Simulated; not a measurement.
Results of a calculation; reference values are marked as such.
All-electron atom: Ra in [Rn] 7s2 (the NIST ground configuration). Code: a radial shooting solver on a logarithmic mesh with Libxc functionals. Model: Dirac Kohn-Sham, PBE, spin-unpolarised, spherical densities, point nucleus; speed of light set to 13703.6 atomic units (100 times the physical value, a model run).

Unscreened Slater integrals over Kohn-Sham orbitals (eV). Large and small components are both included.

F0(7s1/2,7s1/2): 4.6963
F0(7s1/2,6p3/2): 5.8329
G1(7s1/2,6p3/2): 0.38188
F0(7s1/2,6p1/2): 5.8329
G1(7s1/2,6p1/2): 0.38186
F0(7s1/2,6s1/2): 5.9024
G0(7s1/2,6s1/2): 0.21340
F0(6p3/2,6p3/2): 11.437
F2(6p3/2,6p3/2): 6.2607
F0(6p3/2,6p1/2): 11.437
G2(6p3/2,6p1/2): 6.2607
F0(6p3/2,6s1/2): 12.135
G1(6p3/2,6s1/2): 8.2701
F0(6p1/2,6p1/2): 11.437
F0(6p1/2,6s1/2): 12.136
G1(6p1/2,6s1/2): 8.2702
F0(6s1/2,6s1/2): 13.021

Run time: the calculation behind this needed 0.26 s of wall time on one thread (processor not recorded).
